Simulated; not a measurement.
Reactions of AlBF2H2 (`F[B](F)[AlH2]`).

Gas-phase electronic energies from the program, PBE0-D4/def2-TZVP geometries. CCSD(T)/CBS adds triple-zeta CCSD(T) − MP2 to the extrapolated MP2 energy (def2 sets, frozen cores). This one scheme is used for every species. DFT in def2-TZVPP. One conformer a species, not always the lowest.

```
                                                            reaction  CCSD(T)/CBS(def2) (eV)
       `F[B](F)[AlH2]` + `C#C[SiH2]O` → `C#C[SiH2][AlH2]` + `OB(F)F`                       ?
             `F[B](F)[AlH2]` + `N[SiH3]` → `FB(F)N[SiH3]` + `[AlH3]`                   -1.46
                 `F[B](F)[AlH2]` + `N=C=O` → `O=C=NB(F)F` + `[AlH3]`                   -1.25
       `F[B](F)[AlH2]` + `N=C[SiH3]` → `[AlH2]/[N]=C\[SiH3]` + `FBF`                       ?
     `F[B](F)[AlH2]` + `O=CN[SiH3]` → `O=C[N]([AlH2])[SiH3]` + `FBF`                   -1.33
`F[B](F)[AlH2]` + `C1[SiH2][SiH2]1` → `[AlH2][SiH]1C[SiH2]1` + `FBF`                   -0.91
                        `F[B](F)[AlH2]` + HCl → `FB(F)Cl` + `[AlH3]`                       ?
                             `F[B](F)[AlH2]` + H₂ → `FBF` + `[AlH3]`                   -0.51
                        `F[B](F)[AlH2]` + HCl → `[AlH2][Cl]` + `FBF`                   -2.10
```

Fill in the missing values. (Best estimate.)

The program gave: `F[B](F)[AlH2]` + `C#C[SiH2]O` → `C#C[SiH2][AlH2]` + `OB(F)F`: -0.70 eV; `F[B](F)[AlH2]` + `N=C[SiH3]` → `[AlH2]/[N]=C\[SiH3]` + `FBF`: -1.20 eV; `F[B](F)[AlH2]` + HCl → `FB(F)Cl` + `[AlH3]`: -1.03 eV.

Largest T1 diagnostic: 0.018, for `N=C=O`.

Wall times of runs on species here (2 to 11 atoms): PBE0-D4/def2-TZVPP single point (20 runs), 0.05 to 9 s each; PBE0-D4/def2-TZVP relaxation (20 runs), 0.15 s to 2.5 min each; CCSD(T)/def2-TZVPP single point (20 runs), 0.1 s to 8 min each; PBE0-D4/def2-TZVP vibrational analysis (19 runs), 0.15 s to 6.6 min each. They ran on 2 to 4 threads of various AMD EPYC, Arm Neoverse and Intel Xeon processors (where recorded). Some hosts were shared, and the program was a development build.
